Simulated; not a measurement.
Reactions of C2H8FNSi, SMILES `CC(N)[SiH2]F`.

Program: an electronic-structure code. Geometries: PBE0-D4/def2-TZVP. ΔE: electronic, gas phase. CCSD(T)/CBS adds triple-zeta CCSD(T) − MP2 to the extrapolated MP2 energy (def2 sets, frozen cores). This one scheme is used for every species. Functionals use def2-TZVPP. For Ge, Se outer-core shells are correlated without core-valence functions, which leaves a few kJ/mol of doubt a bond. Scalar relativity is left out up to krypton. Each species was taken in one conformer, which may not be the lowest.

| reaction | PBE-D4 (kJ/mol) | ωB97X-V (kJ/mol) |
| --- | --- | --- |
| `CC(N)[SiH2]F` → `N[SiH2]CCF` | 78 | 77 |
| `CC(N)[SiH2]F` + H–F → `CC(F)[SiH2]F` + NH₃ | 10 | 5 |
| `CC(N)[SiH2]F` + `N[SiH](O)F` → `O[SiH](F)N[SiH2]F` + `CCN` | -76 | -85 |
| `CC(N)[SiH2]F` → `C[SiH2]NCF` | 70 | 71 |
| `CC(N)[SiH2]F` + H₂Se → `CC(N)[SeH]` + `F[SiH3]` | 32 | 30 |
| `CC(N)[SiH2]F` → `CC(F)[SiH2]N` | 91 | 91 |
| `CC(N)[SiH2]F` → `C[SiH2]C(N)F` | 128 | 137 |
| `CC(N)[SiH2]F` + `[SH][Ge][Cl]` → `C[S][Ge][Cl]` + `NC[SiH2]F` | 8 | 12 |
| `CC(N)[SiH2]F` + H₂O → `NC(O)[SiH2]F` + CH₄ | 20 | 20 |
| `CC(N)[SiH2]F` + H₂O → `CC(N)O` + `F[SiH3]` | 38 | 28 |

Task: Give the CCSD(T)/CBS values in the same order. (Best estimate.)

Result: The calculation gave: 83, 17, -88, 82, 27, 99, 151, 10, 31, 39 kJ/mol.

Largest T1 diagnostic: 0.014, for `C[S][Ge][Cl]`.

Wall-clock times of runs on species here: CCSD(T)/def2-TZVPP single point (21 runs), 0.25 s to 4.9 min each. They ran on 2 to 4 threads of various AMD EPYC, Arm Neoverse and Intel Xeon processors (where recorded), plus one NVIDIA H100 GPU for 2 of the runs. Some shared hosts and GPUs; development build.
